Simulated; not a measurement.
Coupled-cluster diagnostics for the cluster W2O4⁺.

Geometry of the doublet (r2SCAN-D4/def2-SVP):

```xyz
6

W     1.0253    0.2050   -0.2466
W    -0.5559   -0.7648    1.4262
O    -0.1676    1.3776   -1.1312
O     0.2178    0.2360   -1.9564
O    -1.3200   -1.9539    0.5137
O     0.8004    0.9000    1.3943
```

In the def2 sets W takes a core potential; there is no spin–orbit coupling. Correlated methods freeze 4 core orbitals; core or outer-core shells of W are correlated, in sets that lack core-valence functions. In CCSD on the charge 1 doublet the largest single amplitude is 0.15, so its Hartree–Fock determinant may place the open shell otherwise than the density functionals do. The structure holds 1 bond(s) between oxygen atoms. No other spin state of charge 1 was run. The geometry of the doublet was relaxed on an unsound state (⟨S²⟩ 1.19, where a pure state has 0.75). Another isomer (doublet) lies 4.60 eV lower at PBE0-D4/def2-TZVP; other spin states weren't run for this one.

Q: Estimate the CCSD(T) correlation energy, the shares of MP2 and (T), T1 and the reference's ⟨S²⟩ for: charge 1, doublet, own geometry in def2-SVP; and the rough time on 4 threads of Arm Neoverse V2 on a shared host.

A: 
| state | basis | correlation (eV) | MP2 share (%) | (T) share (%) | T1 | ⟨S²⟩ (pure) | wall time | remarks |
| --- | --- | --- | --- | --- | --- | --- | --- | --- |
| charge 1, doublet, own geometry | def2-SVP | -38.193 | 97.1 | 5.5 | 0.055 | 2.34 (0.75) | 2.6 min | large T1 (0.055), spin-contaminated (⟨S²⟩ 2.34) |
Customary marks for T1 are 0.02 (closed shells), 0.045 (open shells) and about 0.05 (3d metals). T1 exceeds 0.02 in 1 of 1 rows and 0.045 in 1; the higher it lies, the less the single-reference result can be trusted.
